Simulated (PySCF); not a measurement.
A GIAO shielding run with PySCF 2.14.0 with density-fitted response routines (density fitting, non-relativistic, gas phase) on SMILES PP1(=[Se])CCOCC1, C₄H₁₀OP₂Se:

```
$ OMP_NUM_THREADS=1 python probes_run.py task.json out

{"job": {"kind": "nmr", "xc": "PBE0", "basis": "pcSseg-1"}, "charge": 0, "multiplicity": 1}
P      2.473286    -0.380119     0.594762
P      0.821924    -0.502095    -0.893696
Se     1.184157    -1.408447    -2.748164
C     -0.553393    -1.247445     0.092018
C     -1.838205    -0.497052    -0.232182
O     -1.863213     0.818632     0.261687
C     -0.661663     1.546688     0.235260
C      0.221165     1.240914    -0.966116
H      3.419139    -0.014003    -0.409473
H      2.749659    -1.774345     0.464906
H     -0.623227    -2.303804    -0.204198
H     -0.333249    -1.194939     1.170753
H     -1.992563    -0.513707    -1.330102
H     -2.699524    -1.011882     0.219950
H     -0.080662     1.377875     1.165779
H     -0.943981     2.611012     0.230514
H     -0.332126     1.341666    -1.912899
H      1.084991     1.921018    -1.017256
```

Hardware: 1 thread of an Arm Neoverse V2, shared host. The job also computes population analyses, field gradients, ring-centre shieldings.

**Question.** How large is the calculation?

**Answer.** 106 electrons, 224 basis functions and 1278 auxiliary functions.

**Question.** How long does it take, and how much memory does it need?

**Answer.** 51 s of wall time, with 12 SCF cycles and 5 response iterations; peak memory 1.1 GiB. Times on a shared host scatter by some tens of per cent.
